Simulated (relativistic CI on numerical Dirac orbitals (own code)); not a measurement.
## Level scheme of Cn¹¹⁰⁺

Calculated at this level of theory: Dirac-Coulomb-Breit CI, separate exchange-only KLI orbitals for each configuration, a model potential for QED, unscaled Slater integrals (own radial code, finite nucleus).

Configurations in the expansion: 1s2, 1s.2s, 1s.2p, 1s.3s, 1s.3p, 1s.3d, 1s.4s, 1s.4p, 1s.4d, 1s.4f, 1s.5s, 1s.5p, 1s.5d, 1s.5f, 1s.5g, 1s.6s, 1s.6p, 1s.6d, 2s2. Levels of other configurations are missing.

```
No.  Configuration  Term  J  E (eV)    %  jj configuration (%)
  1            1s2    1S  0       0  100          closed (100)
  2          1s.2s    3S  1  154903  100           1s 2s (100)
  3          1s.2p   3P°  1  154912   67        1s 2p1/2 (100)
  4          1s.2p   3P°  0  155200  100        1s 2p1/2 (100)
  5          1s.2s    1S  0  155385  100           1s 2s (100)
  6          1s.2p   3P°  2  167117  100        1s 2p3/2 (100)
  7          1s.2p   1P°  1  167193   67        1s 2p3/2 (100)
  8          1s.3p   3P°  1  187526   67        1s 3p1/2 (100)
  9          1s.3s    3S  1  187536  100           1s 3s (100)
 10          1s.3p   3P°  0  187596  100        1s 3p1/2 (100)
 11          1s.3s    1S  0  187661  100           1s 3s (100)
 12          1s.3p   3P°  2  191164  100        1s 3p3/2 (100)
 13          1s.3d    3D  2  191166   60        1s 3d3/2 (100)
 14          1s.3d    3D  1  191180  100        1s 3d3/2 (100)
 15          1s.3p   1P°  1  191189   67        1s 3p3/2 (100)
 16          1s.3d    3D  3  191935  100        1s 3d5/2 (100)
 17          1s.3d    1D  2  191944   60        1s 3d5/2 (100)
 18          1s.4p   3P°  1  198347   67        1s 4p1/2 (100)
 19          1s.4s    3S  1  198352  100           1s 4s (100)
 20          1s.4p   3P°  0  198374  100        1s 4p1/2 (100)
 21          1s.4s    1S  0  198401  100           1s 4s (100)
 22          1s.4p   3P°  2  199847  100        1s 4p3/2 (100)
 23          1s.4d    3D  2  199848   60        1s 4d3/2 (100)
 24          1s.4d    3D  1  199854  100        1s 4d3/2 (100)
 25          1s.4p   1P°  1  199858   67        1s 4p3/2 (100)
 26          1s.4f   3F°  3  200177   57        1s 4f5/2 (100)
 27          1s.4d    3D  3  200177  100        1s 4d5/2 (100)
 28          1s.4f   3F°  2  200179  100        1s 4f5/2 (100)
 29          1s.4d    1D  2  200181   60        1s 4d5/2 (100)
 30          1s.4f   3F°  4  200328  100        1s 4f7/2 (100)
 31          1s.4f   1F°  3  200330   57        1s 4f7/2 (100)
 32          1s.5p   3P°  1  203121   67        1s 5p1/2 (100)
 33          1s.5s    3S  1  203124  100           1s 5s (100)
 34          1s.5p   3P°  0  203134  100        1s 5p1/2 (100)
 35          1s.5s    1S  0  203148  100           1s 5s (100)
 36          1s.5p   3P°  2  203873  100        1s 5p3/2 (100)
 37          1s.5d    3D  2  203873   60        1s 5d3/2 (100)
 38          1s.5d    3D  1  203876  100        1s 5d3/2 (100)
 39          1s.5p   1P°  1  203878   67        1s 5p3/2 (100)
 40          1s.5f   3F°  3  204042   57        1s 5f5/2 (100)
 41          1s.5d    3D  3  204042  100        1s 5d5/2 (100)
 42          1s.5f   3F°  2  204043  100        1s 5f5/2 (100)
 43          1s.5d    1D  2  204044   60        1s 5d5/2 (100)
 44          1s.5g    3G  4  204120   55        1s 5g7/2 (100)
 45          1s.5f   3F°  4  204120  100        1s 5f7/2 (100)
 46          1s.5g    3G  3  204121  100        1s 5g7/2 (100)
 47          1s.5f   1F°  3  204121   57        1s 5f7/2 (100)
 48          1s.5g    3G  5  204166  100        1s 5g9/2 (100)
 49          1s.5g    1G  4  204166   55        1s 5g9/2 (100)
 50          1s.6p   3P°  1  205624   67        1s 6p1/2 (100)
 51          1s.6s    3S  1  205625  100           1s 6s (100)
 52          1s.6p   3P°  0  205631  100        1s 6p1/2 (100)
 53          1s.6s    1S  0  205639  100           1s 6s (100)
 54          1s.6p   3P°  2  206051  100        1s 6p3/2 (100)
 55          1s.6d    3D  2  206051   60        1s 6d3/2 (100)
 56          1s.6d    3D  1  206053  100        1s 6d3/2 (100)
 57          1s.6p   1P°  1  206054   67        1s 6p3/2 (100)
 58          1s.6d    3D  3  206149  100        1s 6d5/2 (100)
 59          1s.6d    1D  2  206150   60        1s 6d5/2 (100)
```

Energies count from the lowest computed level; ° marks odd parity. Filled j subshells are mostly left out of the jj labels.

The mean weight of the leading LS term, summed over parents, in these 59 levels is 84 %, and that of the leading jj configuration (from the same eigenvectors) 100 %, so jj coupling describes them better and the LS labels are nominal.

At this charge energies of transitions that change n are usually good to better than 1 %, and those within a shell (Δn = 0) to a few per cent.

LS names give the leading component of a level, which can be under half, so a name can repeat, a term be missing and a line seem to break the LS rules.

A run of the calculation behind this took 2.9 s (wall time) on one thread (processor not recorded).
